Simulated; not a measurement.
Reactions of `C[BH][InH2]`.

Calculated with an electronic-structure code (gas phase, PBE0-D4/def2-TZVP geometries, no zero-point term in ΔE). CCSD(T)/CBS is the MP2 limit (def2-TZVPP, def2-QZVPP) plus CCSD(T) − MP2 in def2-TZVPP, frozen cores. This one scheme is used for every species. Functionals use def2-TZVPP. def2 core potentials past Kr. For Ga, In outer-core shells are correlated without core-valence functions, which leaves a few kJ/mol of doubt a bond. Scalar relativity is left out up to krypton. Each species was taken in one conformer, which may not be the lowest. Close contacts that the SMILES don't draw, and that count in the energies: S···B 2.08 Å in `B[SiH](F)S`; S···B 2.09 Å in `B[SiH](F)[S][InH2]`.

```tsv
reaction	CCSD(T)/CBS(def2) (kJ/mol)
`C[BH][InH2]` + `N=C=O` → `O=C=[N][InH2]` + `BC`	?
`C[BH][InH2]` + `O[SiH2][SiH3]` → `CBO[SiH2][SiH3]` + `[InH3]`	-151
`C[BH][InH2]` + `B[SiH](F)S` → `B[SiH](F)[S][InH2]` + `BC`	-159
`C[BH][InH2]` + `[CH3][Ga]([CH3])[F]` → `C[BH][Ga]([CH3])[F]` + `[CH3][InH2]`	18
`C[BH][InH2]` + `O[SiH3]` → `CB[SiH2]O` + `[InH3]`	?
`C[BH][InH2]` + H–F → `CBF` + `[InH3]`	?
`C[BH][InH2]` + `C[S][AlH][OH]` → `C[S][AlH][O][InH2]` + `BC`	-72
`C[BH][InH2]` + NH₃ → `[NH2][InH2]` + `BC`	-35
`C[BH][InH2]` + CH₃NH₂ → `C[NH][InH2]` + `BC`	-37
`C[BH][InH2]` + H₂S → `CBS` + `[InH3]`	-107
```

**Question.** Fill in the missing values. (Estimate.)

**Answer.** The program gave: `C[BH][InH2]` + `N=C=O` → `O=C=[N][InH2]` + `BC`: -96.3 kJ/mol; `C[BH][InH2]` + `O[SiH3]` → `CB[SiH2]O` + `[InH3]`: +16.4 kJ/mol; `C[BH][InH2]` + H–F → `CBF` + `[InH3]`: -157.1 kJ/mol.

Largest T1 diagnostic: 0.018, for `N=C=O`.

Wall times of runs on species here (2 to 14 atoms): PBE0-D4/def2-TZVPP single point (24 runs), 0.15 to 5.5 s each; MP2/def2-QZVPP single point (16 runs), 3.8 to 51 s each; PBE0-D4/def2-TZVP relaxation (24 runs), 0.6 s to 3.9 min each; PBE0-D4/def2-TZVP vibrational analysis (23 runs), 1.2 s to 4.1 min each. They ran on 2 to 4 threads of various AMD EPYC, Arm Neoverse and Intel Xeon processors (where recorded). Some hosts were shared, so the times are rough. The program was a development build.
